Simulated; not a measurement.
# Molecular dynamics of C2H8BClN2

Input file:

```yaml
crystal:
  periodic: [false, false, false]
  atoms:
    - { symbol: B, position_ang: [0.0998, 0.904, 0.276] }
    - { symbol: "N", position_ang: [1.8795, 1.07, 0.045] }
    - { symbol: "N", position_ang: [-0.3849, -0.3726, 0.2915] }
    - { symbol: C, position_ang: [-1.4855, -1.1668, 0.7465] }
    - { symbol: C, position_ang: [0.1135, -0.3862, -1.075] }
    - { symbol: H, position_ang: [1.3112, 0.3063, -0.9128] }
    - { symbol: Cl, position_ang: [-0.6692, 2.4378, 0.5311] }
    - { symbol: H, position_ang: [2.1346, 2.0248, -0.1669] }
    - { symbol: H, position_ang: [2.4344, 0.7536, 0.8301] }
    - { symbol: H, position_ang: [-1.6336, -0.9975, 1.8117] }
    - { symbol: H, position_ang: [-2.4158, -0.9236, 0.2196] }
    - { symbol: H, position_ang: [-1.2569, -2.2232, 0.5802] }
    - { symbol: H, position_ang: [0.4712, -1.385, -1.3479] }
    - { symbol: H, position_ang: [-0.5985, -0.0416, -1.829] }
magnetization:
  spin_polarized: true
basis:
  gaussian: { orbitals: STO-3G }
hamiltonian:
  xc: pbe
  dispersion: d4
md:
  timestep: 0.5
  n_steps: 150
  ensemble: nve
  temperature: 100.0
  initial_velocities: maxwell_boltzmann
  seed: 803685
```

Launched with:

```bash
$ dft run input.yaml --threads 1 --pin off --max-ram 2048MiB --backend cpu --events-out ev --progress --plain --runs-dir out
```

It starts from a rough guess of a transition structure, not a stationary point.

Output, in part (step lines, the closing report, with atoms numbered from 0):

```
md step     0: t =     0.00 fs  T =   100.0 K  F+E_penalty+E_count = -18159.82025694 eV  E_kin = 0.155112 eV  conserved = -18159.66514494 eV  (26 SCF iters)
md step     1: t =     0.50 fs  T =   129.1 K  F+E_penalty+E_count = -18159.86633149 eV  E_kin = 0.200215 eV  conserved = -18159.66611638 eV  (23 SCF iters)
md step     2: t =     1.00 fs  T =   171.9 K  F+E_penalty+E_count = -18159.93423658 eV  E_kin = 0.266708 eV  conserved = -18159.66752818 eV  (23 SCF iters)
[... lines left out ...]
Total energy: -18161.84178517 eV, -667.4353750666 hartree
Atom 0 at     0.416866     0.938255     0.064508 Å, force     1.087577     4.284656     1.516866 eV/Å
Atom 1 at     1.743344     1.480030     0.446437 Å, force    -2.065545    -3.631666    -2.734534 eV/Å
Atom 2 at    -0.286981    -0.198044    -0.418663 Å, force    -0.097587     0.759676     2.106469 eV/Å
Atom 3 at    -1.320995    -0.427655     0.661418 Å, force    -1.364323    -1.243270     0.037302 eV/Å
Atom 4 at    -0.057914    -1.424631    -1.210034 Å, force     3.941218     3.607463    -1.697456 eV/Å
Atom 5 at     0.869158    -1.191607    -1.857544 Å, force    -1.139398    -0.648098     0.735131 eV/Å
Atom 6 at    -0.725600     2.325609     0.764285 Å, force    -0.076715     0.564133    -0.614361 eV/Å
Atom 7 at     2.000940     2.248188     1.074543 Å, force    -0.531051     0.836760     0.493546 eV/Å
Atom 8 at     2.249290     0.620821     0.649039 Å, force     2.326896    -0.800197     0.413329 eV/Å
Atom 9 at    -1.358808     0.472426     1.295879 Å, force    -0.088514    -0.407256     0.213398 eV/Å
Atom 10 at    -2.345939    -0.527264     0.229922 Å, force     0.204449    -0.417663    -0.069657 eV/Å
Atom 11 at    -1.052762    -1.337023     1.263749 Å, force    -0.229580     0.250000    -0.295882 eV/Å
Atom 12 at     0.155772    -2.269951    -0.613664 Å, force     0.022931    -2.103010     1.253519 eV/Å
Atom 13 at    -0.874155    -1.480675    -1.876798 Å, force    -1.990356    -1.051527    -1.357671 eV/Å
Dipole moment:     0.463276    -0.718338     0.000632 e Å
```

The steps, from the saved trajectory:

| time (fs) | T (K) | potential energy less start (eV) | conserved less start (meV/atom) |
| --- | --- | --- | --- |
| 0.0 | 100 | 0.000 | 0.00 |
| 2.5 | 264 | -0.257 | -0.24 |
| 5.0 | 357 | -0.400 | -0.01 |
| 7.5 | 758 | -1.025 | -0.25 |
| 10.0 | 1072 | -1.512 | -0.26 |
| 12.5 | 1385 | -2.000 | -0.44 |
| 15.0 | 1298 | -1.861 | -0.14 |
| 17.5 | 1325 | -1.903 | -0.19 |
| 20.0 | 1594 | -2.324 | -0.48 |
| 22.5 | 1686 | -2.465 | -0.30 |
| 25.0 | 1693 | -2.474 | -0.22 |
| 27.5 | 1639 | -2.388 | -0.13 |
| 30.0 | 1775 | -2.605 | -0.52 |
| 32.5 | 1682 | -2.456 | -0.18 |
| 35.0 | 1743 | -2.554 | -0.37 |
| 37.5 | 1482 | -2.146 | -0.09 |
| 40.0 | 1465 | -2.125 | -0.51 |
| 42.5 | 1371 | -1.972 | -0.04 |
| 45.0 | 1686 | -2.466 | -0.40 |
| 47.5 | 1626 | -2.369 | -0.15 |
| 50.0 | 1569 | -2.287 | -0.53 |
| 52.5 | 1149 | -1.628 | -0.08 |
| 55.0 | 1077 | -1.520 | -0.32 |
| 57.5 | 934 | -1.294 | -0.01 |
| 60.0 | 1246 | -1.785 | -0.46 |
| 62.5 | 1335 | -1.919 | -0.22 |
| 65.0 | 1376 | -1.985 | -0.37 |
| 67.5 | 1167 | -1.656 | -0.15 |
| 70.0 | 1166 | -1.658 | -0.32 |
| 72.5 | 1247 | -1.782 | -0.23 |
| 75.0 | 1401 | -2.021 | -0.26 |

The run went to its last step. The conserved energy stayed within 0.55 meV per atom of its start (net change -0.26 meV per atom), so the integration is sound. The system heated up, since it started high on the potential surface and ran downhill. A run of 0.075 ps of so small a system gives no equilibrium averages. The orbitals stay closed-shell, which can raise the energy where a bond breaks towards radicals; this wasn't checked here. Limits of this set-up: minimal basis.

The step under study would form N2–H6, B1–C5 and break B1–N2, C5–H6. These pairs go: N2–H6 1.35 → 3.63 Å, B1–C5 1.87 → 2.73 Å, B1–N2 1.80 → 1.48 Å, C5–H6 1.39 → 1.15 Å. In the last frame they stand as before the step (other bonds may differ from the relaxed reactants and products). It ends as one piece, C2H8BClN2. Pairs count as bonded within 1.25 times the sum of covalent radii (0.12 Å more for H–H).

Last frame:

```xyz
14
Properties=species:S:1:pos:R:3
B 0.417 0.938 0.065
N 1.743 1.480 0.446
N -0.287 -0.198 -0.419
C -1.321 -0.428 0.661
C -0.058 -1.425 -1.210
H 0.869 -1.192 -1.857
Cl -0.726 2.326 0.764
H 2.001 2.248 1.075
H 2.249 0.621 0.649
H -1.359 0.472 1.296
H -2.346 -0.527 0.230
H -1.053 -1.337 1.264
H 0.156 -2.270 -0.614
H -0.874 -1.481 -1.877
```

Time of the run: 11 min on 1 thread of Arm Neoverse V2, with other jobs on the host, peak memory 0.13 GiB.
